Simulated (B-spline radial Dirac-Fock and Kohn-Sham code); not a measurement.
**No²⁺: non-radiative channels of the M4 vacancy**

System: the No²⁺ ion in the configuration 1s2 2s2 2p6 3s2 3p6 3d10 4s2 4p6 4d10 4f14 5s2 5p6 5d10 5f14 6s2 6p6, inside a Watson sphere of charge -2 and radius 2.2 Å (a model of the Madelung potential; inside it an electron's potential energy is raised by 13.1 eV).

Calculated with a radial finite-basis atomic code, using independent-particle rates on relativistic LDA orbitals of the hole state (multipoles up to L = 3, Coulomb Auger matrix elements, transition energies from Dirac-Fock). Kinetic energies are configuration averages from the vacuum level; the two-hole energies are estimated from single-hole states.

```csv
transition,kinetic energy (eV),width (meV),share (%)
M4-M5O4,88.83,210,4.4
M4-M5O6,254.2,242,5.1
M4-N1N4,1732.3,123,2.6
M4-N2N4,1945.2,111,2.3
M4-N1N6,2232.8,84.4,1.8
M4-N3N4,2363.3,201,4.2
M4-N2N6,2442.4,75.2,1.6
M4-N2N7,2460.6,46.5,1.0
M4-N4N4,2687.6,191,4.0
M4-N4N5,2761.3,367,7.7
M4-N4N6,3192.9,241,5.0
M4-N4N7,3209.3,279,5.8
M4-N5N6,3263.8,295,6.2
M4-N4O3,3554.9,50.5,1.1
M4-N4O4,3686.5,68.0,1.4
M4-N6N6,3691.9,293,6.1
M4-N4O5,3702.6,77.0,1.6
M4-N6N7,3710.9,832,17.4
M4-N5O4,3759.8,51.3,1.1
M4-N6O4,4189.2,37.2,0.8
M4-N6O5,4205.7,58.1,1.2
M4-N6O6,4354.0,60.7,1.3
M4-N6O7,4356.1,92.1,1.9
M4-N7O6,4373.8,73.5,1.5
```

The listed channels hold 87 % of the non-radiative rate. Summed by principal shells, of 4.78 eV in all: MNN 68.1 %, MNO 19.0 %, MMO 10.6 %, MOO 1.4 %, MNP 0.6 %.
